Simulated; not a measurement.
Task: The mean radii <r> (bohr) of the occupied orbitals of an atom or ion are listed with their occupations. All-electron calculation, Dirac Kohn-Sham, PBE, spin-unpolarised, spherical densities, point nucleus. Program: a radial shooting solver on a logarithmic mesh with Libxc functionals.

orbital  occ.      <r>
1s1/2       2  0.01386
2s1/2       2  0.05744
2p1/2       2  0.04660
2p3/2       4  0.05670
3s1/2       2   0.1495
3p1/2       2   0.1406
3p3/2       4   0.1588
3d3/2       4   0.1370
3d5/2       6   0.1424
4s1/2       2   0.3256
4p1/2       2   0.3242
4p3/2       4   0.3605
4d3/2       4   0.3579
4d5/2       6   0.3688
4f5/2       6   0.3597
4f7/2       8   0.3651
5s1/2       2   0.6827
5p1/2       2   0.7118
5p3/2       4   0.7910
5d3/2       4   0.8912
5d5/2       6   0.9195
6s1/2       2    1.506
6p1/2       2    1.686
6p3/2       3    1.918
7s1/2       2    4.020
5f5/2       2    1.534
6d3/2       2    3.052

Name the element and its charge. Open shells, if any, fill j = l - 1/2 first.

Result: Z = 91, protactinium, charge 0: Pa in [Hg] 5f2 6p5 6d2 7s2. The 1s radius gives Z: for a bare nucleus <r> = (2 gamma + 1)/(2Z) with gamma = sqrt(1 - (Z/c)^2), 0.01371 bohr for Z = 91, and screening makes it slightly larger (0.01386 here). The occupations add up to 91, and the charge is Z minus that.

Run time: the calculation behind this took 0.3 s on one thread (processor not recorded).
